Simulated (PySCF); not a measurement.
## Telling isomers of C5H7NO2 apart by NMR

- shielding tensors at PBE0/pcSseg-1 (GIAO)
- coordinates at the GFN2-xTB level
- code: PySCF 2.14
- no relativistic terms, equivalent nuclei averaged, a single conformation, in vacuum

Chemical shifts δ = σref − σ; TMS for ¹H and ¹³C, all at this level. Where no couplings were computed, multiplicities follow the n + 1 count of equivalent neighbours, and m marks all less simple cases (inequivalent or close neighbours, rings, F or P nearby). Acid and N–H amide carbonyl carbons lie up to 10 ppm further downfield in solution (hydrogen bonding). Shifts are as computed. Against solution values, carbons near 30 ppm lie about +3 ppm off and those near 130 ppm about +5 ppm. Of 1211 compounds with measured shifts, 218 miss one by over three times the rms of a fit or turn the order of signals round; such compounds aren't used in these exercises. Groups on amide-type nitrogens are kept apart (slow C–N rotation). OH and NH positions are gas-phase values without hydrogen bonding to other molecules.

(1) Tabulate the signals of `CNc1ccc(O)o1`, `NC(=O)C(=O)C1CC1`, `COCc1ccno1`, `COc1ccc(N)o1`, `COc1ncoc1C` and their relative energies.

(2) What is the quickest way to tell COCc1ccno1 from COc1ccc(N)o1?

(3) What is the quickest way to tell NC(=O)C(=O)C1CC1 from COc1ccc(N)o1?

(4) What is the quickest way to tell CNc1ccc(O)o1 from COc1ccc(N)o1?

Answers

(1) 
```tsv
SMILES	carbon types	δC	δH	E rel. (kcal/mol)
CNc1ccc(O)o1	2×C 2×CH 1×CH3	157.7, 153.7, 86.2, 85.5, 32.6	5.26 (m, 1H), 5.05 (m, 1H), 3.93 (br s, 1H), 2.81 (s, 3H), 2.56 (br s, 1H)	20.1
NC(=O)C(=O)C1CC1	2×C 1×CH 2×CH2	207.4, 162.1, 18.7, 16.3	6.91 (br, 1H), 4.56 (br, 1H), 3.64 (m, 1H), 1.21 (m, 2H), 1.17 (m, 2H)	0.0
COCc1ccno1	1×C 2×CH 1×CH2 1×CH3	179.0, 154.4, 111.9, 67.9, 59.9	8.33 (m, 1H), 6.50 (m, 1H), 4.75 (s, 2H), 3.42 (s, 3H)	46.3
COc1ccc(N)o1	2×C 2×CH 1×CH3	158.7, 151.7, 88.7, 88.2, 55.8	5.33 (m, 1H), 5.24 (m, 1H), 3.92 (s, 3H), 3.06 (br s, 2H)	25.5
COc1ncoc1C	2×C 1×CH 2×CH3	159.4, 149.1, 132.4, 57.6, 11.5	7.36 (s, 1H), 4.15 (s, 3H), 2.43 (s, 3H)	13.9
```

Energies are electronic energies at PBE0/pcSseg-1 on these geometries, without zero-point or thermal terms, each for the one conformer computed, which needn't be the lowest.

(2) Both give the same number of carbon signals, but DEPT or the intensities differ. The first has an aromatic CH next to a ring nitrogen at 154.4 ppm, the second an aromatic carbon bearing nitrogen (C) at 151.7 ppm. Their most deshielded carbons lie at 179.0 and 158.7 ppm. In the proton spectra the most deshielded non-exchanging signals are 8.33 (m, 1H) and 5.33 (m, 1H).

(3) Count the carbon signals: 4 against 5. The first has a three-membered-ring carbon (CH2) at 18.7 ppm, the second an aromatic CH at 88.7 ppm. Their most deshielded carbons lie at 207.4 and 158.7 ppm. In the proton spectra the most deshielded non-exchanging signals are 3.64 (m, 1H) and 5.33 (m, 1H).

(4) Both give the same number of carbon signals, with the same numbers of each carbon type, so the positions decide. The first has a methyl carbon bonded to N (CH3) at 32.6 ppm, the second a methyl carbon bonded to O (CH3) at 55.8 ppm. Their most deshielded carbons lie at 157.7 and 158.7 ppm.

Run times: 5 timed runs behind this (PBE0/pcSseg-1 NMR shielding; inputs of 15 atoms) took 22 to 69 s of wall time each (median 29 s), on one thread of Arm Neoverse V1 or Arm Neoverse V2 (where recorded). Some hosts were shared with other jobs, which can slow a run.
